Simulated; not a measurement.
## A barrier at the coupled-cluster level

Start structure (CH8MgOSi, singlet), relaxed at PBE0-D4/def2-TZVP:

| atom | x (Å) | y (Å) | z (Å) |
| --- | --- | --- | --- |
| Mg1 | 0.7909 | -1.3709 | -0.4587 |
| H2 | 1.2059 | -1.9318 | -2.0534 |
| C3 | 0.6478 | -1.3568 | 1.6330 |
| H4 | -0.0239 | 0.2941 | -2.1639 |
| O5 | -0.1352 | 0.3838 | -1.2107 |
| Si6 | -0.9255 | 1.7365 | -0.6022 |
| H7 | 1.1514 | -0.4875 | 2.0741 |
| H8 | -0.3941 | -1.3155 | 1.9744 |
| H9 | 1.0929 | -2.2433 | 2.0979 |
| H10 | -0.9134 | 1.5540 | 0.8616 |
| H11 | -2.3062 | 1.7799 | -1.1405 |
| H12 | -0.1907 | 2.9574 | -1.0114 |

The step: CH₄Mg ([CH3][MgH]) + SiH₄O ([OH][SiH3]) → CH₆MgOSi ([CH3][Mg][O][SiH3]) + H₂; bonds formed: H2–H4; dative contacts that become bonds: Mg1–O5; bonds broken: Mg1–H2, H4–O5. Computed with an electronic-structure code (basis: def2-TZVPP and def2-QZVPP); correlated methods freeze the cores. The outer core shell of Li, Na, Mg and K is correlated. The def2 sets are not built for correlating such inner shells, so the correlated values are less sure here. Extrapolation: Hartree–Fock as exp(−7.88 √X), correlation as X^−2.97. Energies below are by CCSD(T) at an estimated basis limit (MP2 extrapolated from triple and quadruple zeta, plus CCSD(T) − MP2 in triple zeta).

(1) What are the electronic barrier and the energy of the step, from the start structure to the end structure? (To be estimated.)

T1 diagnostic: at most 0.011.

Results:

(1) The calculation gives: Barrier 0.136 eV; step energy -0.963 eV (downhill); reverse barrier, their difference, 1.099 eV. Barrier and step energy count from the start structure, the reverse barrier from the end structure.

The saddle point: One imaginary mode of 770i cm⁻¹.
```json
{"pair": "Mg1–O5", "start (Å)": "2.12", "saddle (Å)": "2.00", "end (Å)": "1.81"}
{"pair": "H2–H4", "start (Å)": "2.55", "saddle (Å)": "1.18", "end (Å)": "0.75"}
{"pair": "Mg1–H2", "start (Å)": "1.74", "saddle (Å)": "1.86", "end (Å)": "2.47"}
{"pair": "H4–O5", "start (Å)": "0.96", "saddle (Å)": "1.13", "end (Å)": "2.67"}
```

Zero-point energy (harmonic, PBE0-D4): ZPE is 2.164 eV at the start and 2.081 eV at the saddle, so the barrier goes from 0.136 to 0.054 eV.

Labels in which every atom is bracketed show which atoms are joined, not bond orders.

For scale, one of the runs: CCSD(T)/def2-TZVPP, 248 basis functions, launched by `dft run in.yaml --threads 4 --pin off --events-out ev --progress --plain --max-ram 9574MiB`. The run took 2.7 min on 4 CPU threads of an Arm Neoverse V1 (shared host), with 5.4 GiB of host memory at its peak.
